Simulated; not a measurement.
Results of a calculation; reference values are marked as such.
Polarisability of the hassium ion Hs+, [Rn] 5f14 6d5 7s2, at imaginary frequency. Code: a radial shooting solver on a logarithmic mesh with Libxc functionals. Model: scalar-relativistic Kohn-Sham, exchange-only LDA, spin-polarised, spherical densities, finite nucleus; open shells are filled with parallel spins first (spin-orbit coupling, left out, can overturn this in heavy ions); Fermi nuclear charge, rms radius 5.97 fm (estimated from 0.836 A^(1/3) + 0.57 fm). Response by self-consistent Sternheimer equations with the Hartree and adiabatic exchange-only LDA kernel, the relativistic mass of each level held fixed and spin-orbit coupling left out.

w (hartree)  alpha1(iw) (bohr^3)
0.00266                    29.35
0.0143                     29.31
0.0360                     29.10
0.0697                     28.46
0.118                      26.99
0.186                      24.32
0.280                      20.46
0.413                      15.94
0.605                      11.56
0.892                      7.829
1.35                       4.929
2.12                       2.834
3.59                       1.428
6.94                      0.5655
17.5                      0.1298

Static values: alpha1 = 29.35 bohr^3 (4.349 angstrom^3; uncoupled 58.73). C6 = 317.5, triple-dipole C9 = 6381 atomic units. One-pole (London) frequency 4 C6 / (3 alpha1^2) = 0.491 hartree, against 0.479 for minus the highest occupied eigenvalue.

The calculation behind this took 2.2 s (wall time) on one thread (processor not recorded).
